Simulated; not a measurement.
Geometry (Å), basis def2-TZVPD:
```xyz
6

Si     0.02140     1.02022     0.84665
H     -0.40795     1.93008    -0.32553
Si     0.00549    -0.85529    -0.60907
H      0.94334    -0.85268    -1.79614
H     -1.29794    -1.23844    -1.27463
H      0.38606    -2.14801     0.07023
```

Output of a run of the program:

```
WARN dft: RAYON_NUM_THREADS=1 ignored (pool sized by the plan → 1); use --threads N
Functional definition: HSE06
integrals: 0.05 GiB planned
796 factors; their error is unknown
integrals: 0.08 GiB planned
121 factors; integrals over basis functions are off by at most 1.7e-6 eV
mean field: 0.55 GiB planned
mean field evaluation 1: about -15812.6806 eV, gradient 7.3e0 eV
mean field evaluation 2: about -15812.8794 eV, gradient 5.2e0 eV
mean field evaluation 4: about -15813.0965 eV, gradient 3.1e-1 eV
mean field evaluation 8: about -15813.1060 eV, gradient 7.1e-2 eV
mean field evaluation 16: about -15813.1060 eV, gradient 2.7e-5 eV
mean field -15813.10603622 eV, -581.1209283230 hartree, gradient 2.7e-5 eV, S^2 0.757965; 0 other end points of the search recorded, 0 dependent functions left out
the calculation of the forces begins
reference -15813.10608472 eV, -581.1209301053 hartree; 17, 16 occupied and 105, 106 virtual orbitals, 796 factors
Total energy: -15813.10608472 eV, -581.1209301053 hartree
Atom 0 at     0.021401     1.020220     0.846645 Å, force     0.003149    -0.098672    -0.059455 eV/Å
Atom 1 at    -0.407947     1.930079    -0.325526 Å, force    -0.004728     0.004151    -0.017248 eV/Å
Atom 2 at     0.005491    -0.855288    -0.609070 Å, force     0.001170     0.123035     0.096039 eV/Å
Atom 3 at     0.943342    -0.852679    -1.796136 Å, force     0.038921     0.014289    -0.032370 eV/Å
Atom 4 at    -1.297935    -1.238445    -1.274629 Å, force    -0.051342    -0.001247    -0.011367 eV/Å
Atom 5 at     0.386055    -2.148009     0.070235 Å, force     0.012830    -0.041555     0.024401 eV/Å
Dipole moment:    -0.012323    -0.343254    -0.306868 e Å
```

Question: Write an input that produces this run.

Answer: One answer among several that fit: 
Input:
```yaml
crystal:
  periodic: [false, false, false]
  atoms:
    - {symbol: Si, position_ang: [0.02140107, 1.02022011, 0.84664514]}
    - {symbol: H, position_ang: [-0.40794717, 1.93007904, -0.32552620]}
    - {symbol: Si, position_ang: [0.00549076, -0.85528764, -0.60906971]}
    - {symbol: H, position_ang: [0.94334175, -0.85267924, -1.79613590]}
    - {symbol: H, position_ang: [-1.29793525, -1.23844494, -1.27462855]}
    - {symbol: H, position_ang: [0.38605502, -2.14800945, 0.07023460]}
basis:
  gaussian:
    orbitals: def2-TZVPD
hamiltonian:
  xc: {name: HSE06}
total_charge: -1
magnetization: {spin_polarized: true, initial_magnetization: 1}
output: {forces: true}
```
